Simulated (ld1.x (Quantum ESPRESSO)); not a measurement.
**Transferability test, PAW potential for zinc**

```json
{
  "Element": "zinc (Zn)",
  "Generator": "ld1.x (Quantum ESPRESSO) 7.5",
  "Type": "PAW",
  "Functional": "PBE",
  "Relativity": "scalar-relativistic",
  "Frozen core": "[Ne]",
  "Valence charge": "20",
  "Reference configuration": "3s2 3p6 3d9 4s0 4p0 (charge +3)",
  "Partial waves": "3s (bound): rcut 1.05, rcutus 1.10 bohr; 4s (bound, empty): rcut 1.05, rcutus 1.10 bohr; 3p (bound): rcut 1.00, rcutus 1.10 bohr; 4p (bound, empty): rcut 1.00, rcutus 1.10 bohr; 3d (bound): rcut 0.90, rcutus 1.10 bohr; 3d channel at -3.05 Ry: rcut 0.90, rcutus 1.10 bohr; 4f channel at -0.05 Ry: rcut 1.10, rcutus 1.15 bohr; 4f channel at 2.1 Ry: rcut 1.10, rcutus 1.15 bohr",
  "Local potential": "all-electron potential smoothed inside 0.85 bohr (lloc = -1)",
  "Core correction": "a·sin(br)/r model core, default radius (ld1.x builds one for every PAW set, though the input has nlcc=.false.)",
  "Augmentation charge": "BESSEL, radius 0.90 bohr"
}
```

Energies are relative to the spin-unpolarised reference configuration 3s2 3p6 3d9 4s0 4p0; without spin polarisation the order of configurations can differ from experiment. The frozen-core shift is the all-electron ΔE with the core orbitals held at their reference shape minus the fully relaxed ΔE.

Its overlap operator is not positive definite in a basis up to 400 Ry (lowest eigenvalue p -0.64), so the file is unfit for use: the generalised eigenproblem breaks down once the basis is large enough, and its test numbers describe a broken file.

```
valence configuration  charge  ΔE all-electron (eV)  error AE − PS (meV)  frozen-core shift (meV)
 3s2 3p6 3d10 4s2 4p0       0               -68.865                 +7.1                     +0.1
 3s2 3p6 3d10 4s1 4p0      +1               -58.977                 +7.9                     +1.4
 3s2 3p6 3d10 4s0 4p0      +2               -40.534                  +11                     +3.6
 3s1 3p6 3d10 4s2 4p0      +1                69.183                  -30                      +24
 3s2 3p6 3d10 4s0 4p2       0               -58.307                  +13                     +1.6
 3s2 3p6 3d10 4s0 4p1      +1               -52.653                  +12                     +2.2
  3s2 3p6 3d9 4s2 4p0      +1               -50.964                 +8.7                     -3.9
```

A variational frozen-core shift is positive and of second order in the change. This column holds negative values, so the frozen-core run of ld1.x carries numerical noise or an error of first order here, and the column gives no more than the rough size of the effect.

The ghost test of this file was not conclusive.

Cost: the run behind this took 3.6 s of wall time on one thread (processor not recorded).
